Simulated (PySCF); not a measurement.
Method: PySCF with r2SCAN-D4/def2-TZVP.

```python
import json, numpy as np
from pyscf import gto, dft
from fastk import lowrank_exchange
atoms = """
S     -1.600451     0.044317     0.420061
C      0.049309     0.579451    -0.121185
S      0.971036    -0.520691    -1.235245
H     -1.176477    -0.952807     1.214420
H      0.661088     0.836389     0.741503
H     -0.119401     1.491581    -0.694611
H      1.214897    -1.478241    -0.324943
"""
def scf(charge, spin, dm0=None):
    mol = gto.M(atom=atoms, basis='def2-tzvp', ecp={}, charge=charge, spin=spin, verbose=4, max_memory=5040)
    mf = dft.KS(mol, xc='r2scan').density_fit(auxbasis="def2-universal-jkfit")
    mf.disp = 'd4'
    mf.grids.level = 4
    mf.conv_tol = 1e-8
    mf.max_cycle = 60
    mf.kernel(dm0)
    if not mf.converged:
        mf = mf.newton().run(mf.mo_coeff, mf.mo_occ).undo_soscf()
    return mf
mf = scf(0, 0)
lowrank_exchange(mf)  # same exchange matrices as the stock routine, built faster for response steps
e, occ = np.ravel(mf.mo_energy), np.ravel(mf.mo_occ)
ev = 27.211386245988
occupied, empty = np.sort(e[occ > 0]) * ev, np.sort(e[occ == 0]) * ev
print("highest occupied levels (eV):", np.round(occupied[-6:], 3))
print("lowest empty levels (eV):", np.round(empty[:6], 3))
res = dict(converged=bool(mf.converged), energy=mf.e_tot, dispersion=float(mf.get_dispersion()) if mf.do_disp() else 0.0, nlc=bool(mf.do_nlc()), nao=mf.mol.nao, cycles=mf.cycles,
           occupied=occupied[-8:].tolist(), empty=empty[:8].tolist(), dipole=mf.dip_moment().tolist(), s2=float(mf.spin_square()[0]),
           mulliken=mf.mulliken_pop(verbose=3)[1].tolist(), meta_lowdin=mf.mulliken_meta(verbose=3)[1].tolist())
mf.grids = dft.gen_grid.Grids(mf.mol).set(level=2).build()  # coarser grid for the response steps
for singlet, n in ((True, 6), (False, 3)):
    td = mf.TDA(); td.singlet = singlet; td.nstates = n; td.conv_tol = 1e-4; td.kernel(); td.analyze(verbose=3)
    res["singlets" if singlet else "triplets"] = dict(e=(td.e * ev).tolist(), converged=np.ravel(td.converged).tolist(), f=td.oscillator_strength().tolist() if singlet else None)
dm = mf.make_rdm1()
res["vertical"] = []
for charge, spin in [(1, 1)]:
    ion = scf(charge, spin, np.array([dm / 2, dm / 2]) if dm.ndim == 2 else dm.sum(0))
    res["vertical"].append(dict(charge=charge, spin=spin, energy=ion.e_tot, converged=bool(ion.converged), s2=float(ion.spin_square()[0]), homo=float(np.ravel(ion.mo_energy)[np.ravel(ion.mo_occ) > 0].max() * ev)))
json.dump(res, open("result.json", "w"))
```

Output (fastk is a local helper that only speeds up exchange builds; the second block of atomic charges is the meta-Löwdin one):

```
nuclear repulsion = 141.159203585366
number of shells = 53
number of NR pGTOs = 204
number of NR cGTOs = 129
basis = def2-tzvp
ecp = {}

******** <class 'pyscf.df.df_jk.DFRKS'> ********
method = DFRKS
initial guess = minao
damping factor = 0
level_shift factor = 0
DIIS = <class 'pyscf.scf.diis.CDIIS'>
diis_start_cycle = 1
diis_space = 8
diis_damp = 0
SCF conv_tol = 1e-08
SCF conv_tol_grad = None
SCF max_cycles = 60
direct_scf = False
XC library pyscf.dft.libxc version 7.1.2
    S. Lehtola, C. Steigemann, M. J. T. Oliveira, and M. A. L. Marques,  SoftwareX 7, 1–5 (2018)
XC functionals = r2scan
    J. W. Furness, A. D. Kaplan, J. Ning, J. P. Perdew, and J. Sun,  J. Phys. Chem. Lett. 11, 8208–8215 (2020)
    J. W. Furness, A. D. Kaplan, J. Ning, J. P. Perdew, and J. Sun,  J. Phys. Chem. Lett. 11, 9248–9248 (2020)
    J. W. Furness, A. D. Kaplan, J. Ning, J. P. Perdew, and J. Sun,  J. Phys. Chem. Lett. 11, 8208–8215 (2020)
    J. W. Furness, A. D. Kaplan, J. Ning, J. P. Perdew, and J. Sun,  J. Phys. Chem. Lett. 11, 9248–9248 (2020)
radial grids:
    Treutler-Ahlrichs [JCP 102, 346 (1995); DOI:10.1063/1.469408] (M4) radial grids

becke partition: Becke, JCP 88, 2547 (1988); DOI:10.1063/1.454033
grids dens level: 4
symmetrized grids: False
small_rho_cutoff = 0
Initial guess from minao.
tot grids = 148824
Calc dispersion correction with DFTD4.
Parameters: xc=r2scan, atm=True
init E= -836.935153202103
  HOMO = -0.26967992514594  LUMO = -0.069044499867541  gap/eV = 5.45957
cycle= 1 E= -836.831310688677  delta_E= 0.104  |g|= 0.215  |ddm|= 1.96
  HOMO = -0.184575823010516  LUMO = -0.011484653548834  gap/eV = 4.71005
cycle= 2 E= -836.829970767739  delta_E= 0.00134  |g|= 0.234  |ddm|= 0.511
  HOMO = -0.215025179827143  LUMO = -0.0331726912434505  gap/eV = 4.94846
cycle= 3 E= -836.844984395498  delta_E= -0.015  |g|= 0.0587  |ddm|= 0.255
  HOMO = -0.21807046338395  LUMO = -0.0335089777219473  gap/eV = 5.02217
cycle= 4 E= -836.845690888039  delta_E= -0.000706  |g|= 0.0316  |ddm|= 0.0658
  HOMO = -0.217106377230355  LUMO = -0.0335057524627445  gap/eV = 4.99603
cycle= 5 E= -836.84594025834  delta_E= -0.000249  |g|= 0.00521  |ddm|= 0.0235
  HOMO = -0.217257132544777  LUMO = -0.0334757708158229  gap/eV = 5.00095
cycle= 6 E= -836.845947071424  delta_E= -6.81e-06  |g|= 0.00159  |ddm|= 0.00498
  HOMO = -0.217336242077116  LUMO = -0.0335592517867163  gap/eV = 5.00083
cycle= 7 E= -836.845947791042  delta_E= -7.2e-07  |g|= 0.000261  |ddm|= 0.00137
  HOMO = -0.217318066495371  LUMO = -0.0335513761060291  gap/eV = 5.00055
cycle= 8 E= -836.845947810523  delta_E= -1.95e-08  |g|= 5.77e-05  |ddm|= 0.00026
  HOMO = -0.217321485291102  LUMO = -0.0335536921814459  gap/eV = 5.00058
cycle= 9 E= -836.845947811407  delta_E= -8.84e-10  |g|= 1.66e-05  |ddm|= 5.85e-05
  HOMO = -0.217322880618504  LUMO = -0.0335542684155001  gap/eV = 5.00060
Extra cycle  E= -836.845947811402  delta_E= 5e-12  |g|= 1.75e-05  |ddm|= 3.16e-05
converged SCF energy = -836.845947811402
highest occupied levels (eV): [-11.273 -10.483  -9.174  -8.724  -6.328  -5.914]
lowest empty levels (eV): [-0.913  0.457  0.459  1.09   2.1    2.31 ]
Calc dispersion correction with DFTD4.
Parameters: xc=r2scan, atm=True
Dipole moment(X, Y, Z, Debye):  0.85923,  0.01729,  1.32888
 ** Mulliken atomic charges  **
charge of    0S =     -0.19357
charge of    1C =     -0.15550
charge of    2S =     -0.19357
charge of    3H =      0.13397
charge of    4H =      0.14126
charge of    5H =      0.13344
charge of    6H =      0.13397
 ** Mulliken atomic charges  **
charge of    0S =     -0.07408
charge of    1C =     -0.33455
charge of    2S =     -0.07408
charge of    3H =      0.09356
charge of    4H =      0.14012
charge of    5H =      0.15548
charge of    6H =      0.09356
tot grids = 56192

******** <class 'pyscf.tdscf.rks.TDA'> for <class 'pyscf.df.df_jk.DFRKS'> ********
nstates = 6 singlet
deg_eia_thresh = 1.000e-03
wfnsym = None
conv_tol = 0.0001
eigh lindep = 1e-12
eigh level_shift = 0
eigh max_cycle = 100

Excitation energies (eV)
[5.16103542 5.50001814 6.43184806 6.59698603 6.89661967 6.95147058]

** Singlet excitation energies and oscillator strengths **
Excited State   1:      5.16104 eV    240.23 nm  f=0.0179
Excited State   2:      5.50002 eV    225.43 nm  f=0.0005
Excited State   3:      6.43185 eV    192.77 nm  f=0.0000
Excited State   4:      6.59699 eV    187.94 nm  f=0.0507
Excited State   5:      6.89662 eV    179.78 nm  f=0.0004
Excited State   6:      6.95147 eV    178.36 nm  f=0.0558

******** <class 'pyscf.tdscf.rks.TDA'> for <class 'pyscf.df.df_jk.DFRKS'> ********
nstates = 3 triplet
deg_eia_thresh = 1.000e-03
wfnsym = None
conv_tol = 0.0001
eigh lindep = 1e-12
eigh level_shift = 0
eigh max_cycle = 100

Excitation energies (eV)
[4.56267096 5.00878096 5.86365548]

** Triplet excitation energies and oscillator strengths **
Excited State   1:      4.56267 eV    271.74 nm  f=0.0000
Excited State   2:      5.00878 eV    247.53 nm  f=0.0000
Excited State   3:      5.86366 eV    211.45 nm  f=0.0000

nuclear repulsion = 141.159203585366
number of shells = 53
number of NR pGTOs = 204
number of NR cGTOs = 129
basis = def2-tzvp
ecp = {}

******** <class 'pyscf.df.df_jk.DFUKS'> ********
method = DFUKS
initial guess = minao
damping factor = 0
level_shift factor = 0
DIIS = <class 'pyscf.scf.diis.CDIIS'>
diis_start_cycle = 1
diis_space = 8
diis_damp = 0
SCF conv_tol = 1e-08
SCF conv_tol_grad = None
SCF max_cycles = 60
direct_scf = False
number electrons alpha = 21  beta = 20
XC library pyscf.dft.libxc version 7.1.2
    S. Lehtola, C. Steigemann, M. J. T. Oliveira, and M. A. L. Marques,  SoftwareX 7, 1–5 (2018)
XC functionals = r2scan
    J. W. Furness, A. D. Kaplan, J. Ning, J. P. Perdew, and J. Sun,  J. Phys. Chem. Lett. 11, 8208–8215 (2020)
    J. W. Furness, A. D. Kaplan, J. Ning, J. P. Perdew, and J. Sun,  J. Phys. Chem. Lett. 11, 9248–9248 (2020)
    J. W. Furness, A. D. Kaplan, J. Ning, J. P. Perdew, and J. Sun,  J. Phys. Chem. Lett. 11, 8208–8215 (2020)
    J. W. Furness, A. D. Kaplan, J. Ning, J. P. Perdew, and J. Sun,  J. Phys. Chem. Lett. 11, 9248–9248 (2020)
radial grids:
    Treutler-Ahlrichs [JCP 102, 346 (1995); DOI:10.1063/1.469408] (M4) radial grids

becke partition: Becke, JCP 88, 2547 (1988); DOI:10.1063/1.454033
grids dens level: 4
symmetrized grids: False
small_rho_cutoff = 0
tot grids = 148824
Calc dispersion correction with DFTD4.
Parameters: xc=r2scan, atm=True
init E= -836.845772218576
  alpha nocc = 21  HOMO = -0.217321947420788  LUMO = -0.0335539355804855
  beta  nocc = 20  HOMO = -0.232559247406175  LUMO = -0.217321947420789

WARN: HOMO -0.217321947420788 >= LUMO -0.217321947420789

cycle= 1 E= -836.489811081221  delta_E= 0.356  |g|= 0.196  |ddm|= 0.597
  alpha nocc = 21  HOMO = -0.534902893654656  LUMO = -0.292795576271079
  beta  nocc = 20  HOMO = -0.50781239660569  LUMO = -0.49520368153733
  HOMO = -0.507812396606  LUMO = -0.495203681537  gap/eV = 0.34310
cycle= 2 E= -836.500778195412  delta_E= -0.011  |g|= 0.192  |ddm|= 0.492
  alpha nocc = 21  HOMO = -0.494020320042937  LUMO = -0.255771632962066
  beta  nocc = 20  HOMO = -0.464080465359855  LUMO = -0.445495628437077
  HOMO = -0.46408046536  LUMO = -0.445495628437  gap/eV = 0.50572
cycle= 3 E= -836.518490389312  delta_E= -0.0177  |g|= 0.0228  |ddm|= 0.184
  alpha nocc = 21  HOMO = -0.489080682587148  LUMO = -0.251400124396643
  beta  nocc = 20  HOMO = -0.457419509220961  LUMO = -0.437001507017375
  HOMO = -0.457419509221  LUMO = -0.437001507017  gap/eV = 0.55560
cycle= 4 E= -836.518612239923  delta_E= -0.000122  |g|= 0.0191  |ddm|= 0.0363
  alpha nocc = 21  HOMO = -0.487695737942858  LUMO = -0.249964708868831
  beta  nocc = 20  HOMO = -0.455960529639289  LUMO = -0.435230997377441
  HOMO = -0.455960529639  LUMO = -0.435230997377  gap/eV = 0.56408
cycle= 5 E= -836.518712527149  delta_E= -0.0001  |g|= 0.0129  |ddm|= 0.0281
  alpha nocc = 21  HOMO = -0.487406546009213  LUMO = -0.250260822969192
  beta  nocc = 20  HOMO = -0.456060837372844  LUMO = -0.43503237847813
  HOMO = -0.456060837373  LUMO = -0.435032378478  gap/eV = 0.57221
cycle= 6 E= -836.518374346284  delta_E= 0.000338  |g|= 0.0235  |ddm|= 0.0546
  alpha nocc = 21  HOMO = -0.488361811340236  LUMO = -0.250554606188643
  beta  nocc = 20  HOMO = -0.456131008439431  LUMO = -0.434960634872477
  HOMO = -0.456131008439  LUMO = -0.434960634872  gap/eV = 0.57608
cycle= 7 E= -836.518834458572  delta_E= -0.00046  |g|= 0.00362  |ddm|= 0.0403
  alpha nocc = 21  HOMO = -0.488429565223658  LUMO = -0.250556265793417
  beta  nocc = 20  HOMO = -0.456160620058132  LUMO = -0.434902654945042
  HOMO = -0.456160620058  LUMO = -0.434902654945  gap/eV = 0.57846
cycle= 8 E= -836.518843231889  delta_E= -8.77e-06  |g|= 0.000485  |ddm|= 0.00417
  alpha nocc = 21  HOMO = -0.488454277412739  LUMO = -0.250600588556406
  beta  nocc = 20  HOMO = -0.456217994463506  LUMO = -0.434893767821169
  HOMO = -0.456217994464  LUMO = -0.434893767821  gap/eV = 0.58026
cycle= 9 E= -836.518843428596  delta_E= -1.97e-07  |g|= 0.00022  |ddm|= 0.000728
  alpha nocc = 21  HOMO = -0.488443988449854  LUMO = -0.250599571121047
  beta  nocc = 20  HOMO = -0.456221606815736  LUMO = -0.434886375456536
  HOMO = -0.456221606816  LUMO = -0.434886375457  gap/eV = 0.58056
cycle= 10 E= -836.518843460196  delta_E= -3.16e-08  |g|= 7.59e-05  |ddm|= 0.000252
  alpha nocc = 21  HOMO = -0.488442949837612  LUMO = -0.2506003732077
  beta  nocc = 20  HOMO = -0.456230072827595  LUMO = -0.434888888012753
  HOMO = -0.456230072828  LUMO = -0.434888888013  gap/eV = 0.58072
cycle= 11 E= -836.5188434649  delta_E= -4.7e-09  |g|= 2.87e-05  |ddm|= 0.000111
  alpha nocc = 21  HOMO = -0.488443231011691  LUMO = -0.250601542426089
  beta  nocc = 20  HOMO = -0.456233847204488  LUMO = -0.434892485096146
  HOMO = -0.456233847204  LUMO = -0.434892485096  gap/eV = 0.58073
Extra cycle  E= -836.518843464972  delta_E= -7.19e-11  |g|= 2.84e-05  |ddm|= 5.3e-05
converged SCF energy = -836.518843464972  <S^2> = 0.75851167  2S+1 = 2.0084936
```

Cost: roughly 4 core-minutes.
